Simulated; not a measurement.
`CC[N]([GeH3])[SiH2]Cl` + `CC(N)=O` → `CC(=O)N[SiH2]Cl` + `CC[NH][GeH3]`  (ligand exchange at the Si–N bond)

Isolated molecules relaxed with PBE0-D4/def2-TZVP; ΔE leaves out vibrations. CBS: MP2 limit from def2 TZ/QZ plus the TZ coupled-cluster correction, frozen cores. Functionals use def2-TZVPP. For Ge outer-core shells are correlated without core-valence functions, which leaves a few kJ/mol of doubt a bond. Scalar relativity is left out up to krypton. One conformer a species, not always the lowest.

```tsv
level	ΔE (kcal/mol)
ωB97M-V	3.2
CCSD/CBS(def2)	3.0
```

**Question.** What does CCSD(T)/CBS give? (Best estimate.)

**Answer.** Computed: +3.3 kcal/mol. The listed levels differ from it by -0.1, -0.3 kcal/mol.

Largest T1 diagnostic among the species: 0.014.

The D4 term adds +2.5 kcal/mol with B3LYP and +1.4 kcal/mol with PBE0; it sums over pairs of atoms, weighted by their polarisabilities, and B3LYP, whose exchange is more repulsive, gets the larger term. In def2-TZVPP, CCSD(T) changes the Hartree–Fock value by +2.1 kcal/mol (the triples alone add +0.3 kcal/mol) and MP2 changes it by +2.8 kcal/mol.

B3LYP here is the variant with VWN-RPA as its local correlation; programs differ in this.

CCSD(T)/CBS has its own doubt, a few kJ/mol and more with outer-core shells, so smaller differences from it don't rank the levels.

Wall-clock times of runs on species here (9 to 16 atoms): PBE0-D4/def2-TZVPP single point (4 runs), 1.5 to 4.8 s each on 2 to 4 threads, plus one NVIDIA H100 GPU for 2 of the runs; PBE0-D4/def2-TZVP vibrational analysis (3 runs), 54 s to 1.8 min each on 2 to 4 threads, plus one NVIDIA H100 GPU for 2 of the runs. They ran on AMD EPYC 7R13 or Arm Neoverse V1 (where recorded). Some hosts and some GPUs were shared, and the program was a development build.
